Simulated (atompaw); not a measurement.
# Logarithmic derivatives: thorium, PAW (atompaw)

* Element: thorium (Th)
* Generator: atompaw 4.2.0.5
* Type: PAW
* Functional: PBE
* Relativity: scalar-relativistic
* Frozen core: [Xe] 4f14 5d10
* Valence charge: 12
* Reference configuration: 5f0 6s2 6p6 6d2 7s2 7p0
* Partial waves: 6s (bound): rc 2.10 bohr; 7s (bound): rc 3.00 bohr; 6p (bound): rc 2.25 bohr; 7p (bound, empty): rc 3.00 bohr; 6d (bound): rc 3.00 bohr; 6d channel at 1.45 Ry: rc 3.00 bohr; 5f (bound, empty): rc 3.00 bohr; 5f channel at 0.55 Ry: rc 3.00 bohr
* Local potential: bessel scheme, radius 2.40 bohr
* Core correction: smooth core density matched at 2.80 bohr
* Augmentation charge: sinc compensation charge, radius 2.75 bohr; PAW radius 3.00 bohr; waves and projectors: modrrkj vanderbiltortho

The phase is arctan(r·u′/u) with u = r·R(r), unwrapped; energies in Ry, scanned from -5 to 5 Ry. A pole is an energy at which the radial function vanishes at the test radius. The pseudo phase is shifted by a multiple of π to meet the all-electron one at the reference energy, and phase errors are pseudo minus all-electron; the curves can meet again beyond the range given. Levels narrower than the energy grid can be missing from the lists of poles.

Q: For each channel, where are the poles, and over which energies does the pseudopotential scatter like the atom?

A:

```csv
channel,radius (bohr),reference energy (Ry),"poles, all-electron","poles, pseudo",unbroken range about the reference energy with phases within 0.05 rad,phase error 1 Ry above the reference energy (rad)
s,3.02,-0.32,"-3.29, 2.64","-3.29, 2.49",below 3.8,-0.005
p,3.02,-0.09,"-1.44, 4.41","-1.44, 4.33",the whole range,-0.001
d,3.02,-0.23,0.86,0.37,-0.2 to -0.2,-0.157
f,3.02,-0.28,"-0.13, 3.96","-0.24, 4.64",-0.3 to -0.3,-0.337
```

Phases in the d channel:

| E (Ry) | all-electron | pseudo |
| --- | --- | --- |
| -5.00 | 1.415 | 1.415 |
| -4.76 | 1.411 | 1.411 |
| -4.52 | 1.406 | 1.406 |
| -4.28 | 1.401 | 1.401 |
| -4.04 | 1.395 | 1.395 |
| -3.80 | 1.389 | 1.389 |
| -3.56 | 1.381 | 1.383 |
| -3.32 | 1.373 | 1.375 |
| -3.08 | 1.364 | 1.367 |
| -2.84 | 1.353 | 1.357 |
| -2.60 | 1.340 | 1.345 |
| -2.36 | 1.325 | 1.332 |
| -2.12 | 1.306 | 1.316 |
| -1.88 | 1.282 | 1.296 |
| -1.64 | 1.250 | 1.270 |
| -1.40 | 1.205 | 1.236 |
| -1.16 | 1.138 | 1.185 |
| -0.92 | 1.025 | 1.102 |
| -0.68 | 0.795 | 0.937 |
| -0.44 | 0.230 | 0.468 |
| -0.20 | -0.685 | -0.723 |
| 0.04 | -1.169 | -1.324 |
| 0.28 | -1.373 | -1.527 |
| 0.52 | -1.480 | -1.632 |
| 0.76 | -1.548 | -1.704 |
| 1.00 | -1.598 | -1.766 |
| 1.24 | -1.638 | -1.827 |
| 1.48 | -1.675 | -1.896 |
| 1.72 | -1.711 | -1.982 |
| 1.96 | -1.749 | -2.100 |
| 2.20 | -1.794 | -2.278 |
| 2.44 | -1.850 | -2.563 |
| 2.68 | -1.927 | -2.999 |
| 2.92 | -2.045 | -3.494 |
| 3.16 | -2.250 | -3.870 |
| 3.40 | -2.654 | -4.103 |
| 3.64 | -3.334 | -4.249 |
| 3.88 | -3.905 | -4.345 |
| 4.12 | -4.199 | -4.413 |
| 4.36 | -4.355 | -4.463 |
| 4.60 | -4.447 | -4.501 |
| 4.84 | -4.509 | -4.532 |

Time and hardware: the atompaw run behind this took 10 s of wall time on one thread (processor not recorded).
